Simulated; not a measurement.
**Molecular dynamics of H12N2Si2**

input.yaml

```yaml
crystal:
  periodic: [false, false, false]
  atoms:
    - { symbol: Si, position_ang: [-0.6407, -0.6201, -0.9304] }
    - { symbol: H, position_ang: [0.9343, -0.818, 0.0698] }
    - { symbol: H, position_ang: [-2.055, -0.4257, -1.4373] }
    - { symbol: H, position_ang: [-0.6918, -2.0854, -0.8452] }
    - { symbol: Si, position_ang: [0.5203, 0.794, -2.3289] }
    - { symbol: H, position_ang: [-0.253, 0.0701, 1.8] }
    - { symbol: "N", position_ang: [-1.2657, 0.1901, 0.9276] }
    - { symbol: H, position_ang: [1.1919, -0.6489, 1.004] }
    - { symbol: "N", position_ang: [0.9664, -0.2362, 2.2632] }
    - { symbol: H, position_ang: [0.7865, 0.0941, -3.5904] }
    - { symbol: H, position_ang: [1.8213, 1.2495, -1.827] }
    - { symbol: H, position_ang: [-0.2073, 2.0146, -2.7002] }
    - { symbol: H, position_ang: [-2.0743, -0.3177, 1.2536] }
    - { symbol: H, position_ang: [-1.5257, 1.1592, 0.8179] }
    - { symbol: H, position_ang: [0.981, -0.9731, 2.9511] }
    - { symbol: H, position_ang: [1.512, 0.5534, 2.5724] }
magnetization:
  spin_polarized: true
basis:
  gaussian: { orbitals: STO-3G }
hamiltonian:
  xc: hf
md:
  timestep: 0.5
  n_steps: 150
  ensemble: nve
  temperature: 1000.0
  initial_velocities: maxwell_boltzmann
  seed: 547755
```

Launched with:

```bash
$ dft run input.yaml --threads 1 --pin off --max-ram 2048MiB --backend cpu --events-out ev --progress --plain --runs-dir out
```

It starts from a rough guess of a transition structure, not a stationary point.

Output, in part (one step line in 6, the closing report, with atoms numbered from 0):

```
md step     0: t =     0.00 fs  T =  1000.0 K  F+E_penalty+E_count = -18652.34886482 eV  E_kin = 1.809640 eV  conserved = -18650.53922483 eV  (29 SCF iters)
md step     6: t =     3.00 fs  T =  1210.5 K  F+E_penalty+E_count = -18652.72526566 eV  E_kin = 2.190638 eV  conserved = -18650.53462728 eV  (28 SCF iters)
md step    12: t =     6.00 fs  T =  1503.8 K  F+E_penalty+E_count = -18653.26160565 eV  E_kin = 2.721397 eV  conserved = -18650.54020830 eV  (25 SCF iters)
md step    18: t =     9.00 fs  T =  2181.4 K  F+E_penalty+E_count = -18654.49304924 eV  E_kin = 3.947615 eV  conserved = -18650.54543376 eV  (25 SCF iters)
md step    24: t =    12.00 fs  T =  1998.9 K  F+E_penalty+E_count = -18654.14381587 eV  E_kin = 3.617298 eV  conserved = -18650.52651788 eV  (26 SCF iters)
md step    30: t =    15.00 fs  T =  1933.2 K  F+E_penalty+E_count = -18654.02831702 eV  E_kin = 3.498435 eV  conserved = -18650.52988200 eV  (25 SCF iters)
md step    36: t =    18.00 fs  T =  1992.5 K  F+E_penalty+E_count = -18654.14094966 eV  E_kin = 3.605633 eV  conserved = -18650.53531668 eV  (24 SCF iters)
md step    42: t =    21.00 fs  T =  2006.8 K  F+E_penalty+E_count = -18654.16447535 eV  E_kin = 3.631535 eV  conserved = -18650.53294004 eV  (26 SCF iters)
md step    48: t =    24.00 fs  T =  2492.1 K  F+E_penalty+E_count = -18655.04052896 eV  E_kin = 4.509884 eV  conserved = -18650.53064533 eV  (25 SCF iters)
md step    54: t =    27.00 fs  T =  2643.6 K  F+E_penalty+E_count = -18655.33092523 eV  E_kin = 4.783911 eV  conserved = -18650.54701375 eV  (25 SCF iters)
md step    60: t =    30.00 fs  T =  2043.6 K  F+E_penalty+E_count = -18654.23110336 eV  E_kin = 3.698189 eV  conserved = -18650.53291395 eV  (26 SCF iters)
md step    66: t =    33.00 fs  T =  2027.5 K  F+E_penalty+E_count = -18654.21532253 eV  E_kin = 3.669025 eV  conserved = -18650.54629734 eV  (25 SCF iters)
md step    72: t =    36.00 fs  T =  2079.4 K  F+E_penalty+E_count = -18654.31299343 eV  E_kin = 3.762941 eV  conserved = -18650.55005287 eV  (26 SCF iters)
md step    78: t =    39.00 fs  T =  1983.1 K  F+E_penalty+E_count = -18654.12440247 eV  E_kin = 3.588725 eV  conserved = -18650.53567734 eV  (26 SCF iters)
md step    84: t =    42.00 fs  T =  2497.6 K  F+E_penalty+E_count = -18655.07580087 eV  E_kin = 4.519825 eV  conserved = -18650.55597588 eV  (24 SCF iters)
md step    90: t =    45.00 fs  T =  2702.9 K  F+E_penalty+E_count = -18655.44518719 eV  E_kin = 4.891315 eV  conserved = -18650.55387240 eV  (25 SCF iters)
md step    96: t =    48.00 fs  T =  2299.8 K  F+E_penalty+E_count = -18654.70215178 eV  E_kin = 4.161751 eV  conserved = -18650.54040062 eV  (27 SCF iters)
md step   102: t =    51.00 fs  T =  2264.6 K  F+E_penalty+E_count = -18654.64152422 eV  E_kin = 4.098137 eV  conserved = -18650.54338769 eV  (24 SCF iters)
md step   108: t =    54.00 fs  T =  2317.8 K  F+E_penalty+E_count = -18654.74844411 eV  E_kin = 4.194300 eV  conserved = -18650.55414394 eV  (25 SCF iters)
md step   114: t =    57.00 fs  T =  2192.7 K  F+E_penalty+E_count = -18654.50497813 eV  E_kin = 3.968005 eV  conserved = -18650.53697266 eV  (26 SCF iters)
md step   120: t =    60.00 fs  T =  2417.9 K  F+E_penalty+E_count = -18654.92190787 eV  E_kin = 4.375574 eV  conserved = -18650.54633345 eV  (23 SCF iters)
md step   126: t =    63.00 fs  T =  2522.9 K  F+E_penalty+E_count = -18655.11281350 eV  E_kin = 4.565568 eV  conserved = -18650.54724507 eV  (25 SCF iters)
md step   132: t =    66.00 fs  T =  2154.8 K  F+E_penalty+E_count = -18654.44698200 eV  E_kin = 3.899500 eV  conserved = -18650.54748239 eV  (26 SCF iters)
md step   138: t =    69.00 fs  T =  1892.4 K  F+E_penalty+E_count = -18653.95067225 eV  E_kin = 3.424561 eV  conserved = -18650.52611083 eV  (25 SCF iters)
md step   144: t =    72.00 fs  T =  2147.1 K  F+E_penalty+E_count = -18654.43575757 eV  E_kin = 3.885467 eV  conserved = -18650.55029039 eV  (26 SCF iters)
md step   150: t =    75.00 fs  T =  2319.1 K  F+E_penalty+E_count = -18654.73917445 eV  E_kin = 4.196741 eV  conserved = -18650.54243324 eV  (46 SCF iters)
Total energy: -18654.73917445 eV, -685.5490200246 hartree
Atom 0 at    -1.273240    -0.518543    -1.319400 Å, force    -0.567924     2.044991     4.593648 eV/Å
Atom 1 at     7.646216    -1.899009    -1.910857 Å, force     1.304107    -0.767492    -2.311227 eV/Å
Atom 2 at    -2.111688    -0.030797    -2.321824 Å, force    -1.578844    -0.161843    -0.220325 eV/Å
Atom 3 at    -1.189833    -1.915568    -1.372316 Å, force    -0.095124    -0.668250     0.095224 eV/Å
Atom 4 at     0.491105     0.656444    -1.927488 Å, force    -0.217914    -1.621072    -0.535032 eV/Å
Atom 5 at     1.718597     0.719282     3.851183 Å, force     0.038348    -1.730144    -2.780807 eV/Å
Atom 6 at    -1.670881     0.094700     0.471146 Å, force     3.707275    -1.451936    -5.638913 eV/Å
Atom 7 at     8.010284    -2.113212    -2.556084 Å, force    -1.304072     0.767451     2.311180 eV/Å
Atom 8 at     1.553544     0.038181     3.001003 Å, force     0.115298     3.226640    -2.059195 eV/Å
Atom 9 at     1.696831     0.029975    -1.572720 Å, force     0.739732     0.469553     0.525637 eV/Å
Atom 10 at     0.173631     1.926916    -1.470377 Å, force     0.622207     1.221292     0.461816 eV/Å
Atom 11 at     0.471007     0.660944    -3.335024 Å, force     0.083096     0.261986    -0.482213 eV/Å
Atom 12 at    -2.398993    -0.226099     1.034245 Å, force    -2.553483    -1.234345     1.099521 eV/Å
Atom 13 at    -1.604153     1.091027     0.549410 Å, force    -0.155725     1.151085     0.065213 eV/Å
Atom 14 at     2.429957    -0.544890     2.878402 Å, force    -0.755691     1.145301     0.291754 eV/Å
Atom 15 at     1.486823     0.689431     2.039262 Å, force     0.618716    -2.653216     4.583721 eV/Å
Dipole moment:     0.183787     0.232320    -0.137940 e Å
```

All steps were run. The conserved energy stayed within 2.2 meV per atom of its start (net change -0.2 meV per atom), so there is no drift, though single steps change it by up to 35 meV in the whole system, a sign of fast motions only just resolved. The system heated up, since it started high on the potential surface and ran downhill. A run of 0.075 ps of so small a system gives no equilibrium averages. The orbitals stay closed-shell, which can raise the energy where a bond breaks towards radicals; this wasn't checked here. Limits of this set-up: minimal basis.

The step under study would form Si1–N7, H6–N9, H2–H8 and break Si1–H2, H6–N7, H8–N9. These pairs go: Si1–N7 2.12 → 1.93 Å, H6–N9 1.34 → 1.10 Å, H2–H8 0.98 → 0.77 Å, Si1–H2 1.88 → 9.04 Å, H6–N7 1.34 → 4.83 Å, H8–N9 1.34 → 8.79 Å. In the last frame they stand as after the step (other bonds may differ from the relaxed reactants and products). It ends as H2 + H3N + H7NSi2. Pairs count as bonded within 1.25 times the sum of covalent radii (0.12 Å more for H–H).

Last frame:

```xyz
16
Properties=species:S:1:pos:R:3
Si -1.273 -0.518 -1.319
H 7.646 -1.899 -1.911
H -2.112 -0.031 -2.322
H -1.190 -1.916 -1.372
Si 0.491 0.656 -1.927
H 1.719 0.719 3.851
N -1.671 0.095 0.471
H 8.010 -2.113 -2.556
N 1.554 0.038 3.001
H 1.697 0.030 -1.573
H 0.174 1.927 -1.470
H 0.471 0.661 -3.335
H -2.399 -0.226 1.034
H -1.604 1.091 0.549
H 2.430 -0.545 2.878
H 1.487 0.689 2.039
```

The run took 12 min on 1 thread of Intel(R) Xeon(R) Processor @ 2.50GHz (Skylake/Cascade Lake), with other jobs on the host, peak memory 0.11 GiB.
